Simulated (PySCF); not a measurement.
**TaF5: computed shieldings and shifts**

TaF5, F5Ta, point group D3h.

Bonds: Ta1-F2 1.880 Å, Ta1-F3 1.880 Å, Ta1-F4 1.851 Å, Ta1-F5 1.853 Å, Ta1-F6 1.853 Å.

GIAO calculations in PySCF 2.14.0 with density-fitted response routines on the PBE0-D3(BJ)/def2-SVP structure: isolated species, scalar relativity only through the core potential, equivalent atoms averaged; basis pcSseg-1 (def2-TZVP on Ta).

Question: Give the isotropic shieldings (ppm) with KT2, PBE0.

Answer: 
| atoms | environment | KT2 | PBE0 |
| --- | --- | --- | --- |
| F2/F3/F4/F5/F6 | fluorine bonded to Ta | -7.8 | 19.0 |
| HOMO–LUMO gap (eV) | – | 6.73 | 9.63 |

Question: And the chemical shifts, against references computed in the same way?

Answer: 
```csv
atoms,"nucleus, reference",KT2,PBE0
F2/F3/F4/F5/F6,"¹⁹F, CFCl3",146.4,158.3
```

Question: Which part of the shielding of F2/F3/F4/F5/F6 depends on the functional?

Answer: Diamagnetic: KT2 472, PBE0 470 ppm; paramagnetic: KT2 -479, PBE0 -451 ppm. The diamagnetic part, set mainly by inner electrons, hardly moves; the paramagnetic part goes with low-lying magnetically allowed excitations and carries the spread.

Ta is described by an effective core potential, so it has no shielding of its own here; spin–orbit effects on the atoms bonded to it, which can be large, are absent, and the values of these neighbours are rough. Unscaled 19F shifts against computed CFCl3 carry errors that often reach 10 to 50 ppm.

Wall time of the runs with 6 atoms in the input: PBE0/pcSseg-1 Ta:def2-TZVP NMR shielding, 9.8 s; KT2/pcSseg-1 Ta:def2-TZVP NMR shielding, 13 s. They ran on one thread (processor not recorded). This isn't a like-for-like benchmark.
